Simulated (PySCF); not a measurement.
C3H3Cl2FO, SMILES FC(Cl)(Cl)[C@H]1CO1, point group C1.

Force field and properties: PBE0/pcSseg-1 (PySCF, grid level 2). Vibrational terms come from second-order perturbation theory with semi-diagonal cubic constants, by steps of ±0.6 along the normal coordinates of each isotopologue. The parent has the commonest isotopes.

Equilibrium geometry (Å):

```
atom        x        y        z
  F1   1.9071  -1.0298  -0.7481
  C2   1.1923  -0.0144  -0.2287
 Cl3   1.1516   1.2922  -1.4244
 Cl4   2.0213   0.5257   1.2598
  C5  -0.1803  -0.5233   0.1457
  C6  -1.3630   0.3242   0.1899
  O7  -1.1381  -0.5928  -0.8723
  H8  -0.1042  -1.3989   0.7952
  H9  -2.1691   0.0590   0.8743
 H10  -1.2821   1.3766  -0.0815
```

Problem. Give the equilibrium and ground-state rotational constants (MHz) of parent; ¹³C at 2.

Solution. 
```
 species      Ae      Be      Ce      A0      B0      C0  Δ0 (u Å²)  harmonic ZPE (cm⁻¹)
  parent  2282.9  1562.9  1321.2    2268  1555.2  1313.1   -162.919                13134
¹³C at 2  2281.9  1562.1  1320.9  2267.2  1554.5    1313   -163.104                13084
```

Δ0 = Ic − Ia − Ib from the ground-state constants.

Problem. How is the parent's vibrational correction B0 − Be made up?

Solution. 
| axis | harmonic | Coriolis | cubic | total (MHz) |
| --- | --- | --- | --- | --- |
| a | 2.13 | -1.35 | -15.7 | -14.9 |
| b | 1.15 | -0.602 | -8.26 | -7.72 |
| c | 0.733 | -0.352 | -8.42 | -8.04 |

Problem. And its quartic centrifugal distortion constants from the harmonic force field?

Solution. Asymmetric top, A reduction, Ir representation: ΔJ = 0.14 kHz, ΔJK = 0.096 kHz, ΔK = 0.306 kHz, δJ = 0.0221 kHz, δK = -0.099 kHz.

A mode lies under 250 cm⁻¹, where this perturbation treatment is rough. Internal rotors are held in one well.

Timing: the PySCF run behind this (10 atoms in its input) took 80 min of wall time on one thread of Arm Neoverse N1, with a peak memory of 0.73 GiB. The host was shared, so the time is rough.
